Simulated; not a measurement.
`BC([SiH3])Cl` + HI → `BC(Cl)I` + SiH₄  (substitution at a C–Si bond)

Calculated with an electronic-structure code (gas phase, PBE0-D4/def2-TZVP geometries, no zero-point term in ΔE). CBS: MP2 limit from def2 TZ/QZ plus the TZ coupled-cluster correction, frozen cores. This one scheme is used for every species. Functionals use def2-TZVPP. B3LYP here is the variant with VWN-RPA as its local correlation; programs differ in this. Elements past krypton have def2 core potentials. For I outer-core shells are correlated without core-valence functions, which leaves a few kJ/mol of doubt a bond. Close contacts that the SMILES don't draw, and that count in the energies: I···B 2.47 Å in `BC(Cl)I`.

```
             level  ΔE (kJ/mol)
          B3LYP-D4         27.5
           ωB97M-V         35.4
               PBE         15.1
             BHLYP         40.4
         CAM-B3LYP         38.7
      MP2/def2-SVP         33.2
    MP2/def2-TZVPP         18.5
SCS-MP2/def2-TZVPP         23.5
```

**Question.** What does CCSD(T)/CBS give? (Estimate.)

**Answer.** The calculation gave: +23.8 kJ/mol. The listed levels differ from it by 3.7, 11.6, -8.7, 16.6, 14.9, 9.4, -5.3, -0.3 kJ/mol.

Largest T1 diagnostic among the species: 0.011.

From PBE to PBE0 (25 % exact exchange), in def2-TZVPP and without D4, ΔE moves by +10.9 kJ/mol. At CCSD(T), def2-SVP lies +12.9 kJ/mol from the extrapolated value and def2-TZVPP +3.4 kJ/mol. Leaving LDA and LC-ωPBE aside and taking each functional with its dispersion term where it has one, the values, not all of them listed here, spread over 23.9 kJ/mol, from revPBE-D4 to CAM-B3LYP-D4.

CCSD(T)/CBS has its own doubt, a few kJ/mol and more with outer-core shells, so smaller differences from it don't rank the levels.

Wall times of runs on species here (2 to 10 atoms): revPBE-D4/def2-TZVPP single point (4 runs), 0.3 to 4.8 s each; CCSD(T)/def2-SVP single point (4 runs), 0.15 to 6 s each; B97M-V/def2-TZVPP single point (4 runs), 0.9 to 19 s each; PBE0-D4/def2-TZVP vibrational analysis (4 runs), 3.6 s to 4.4 min each. They ran on 2 threads of Arm Neoverse V1 or Intel Xeon Platinum 8259CL (where recorded). Some hosts were shared with other jobs. The program was a development build.
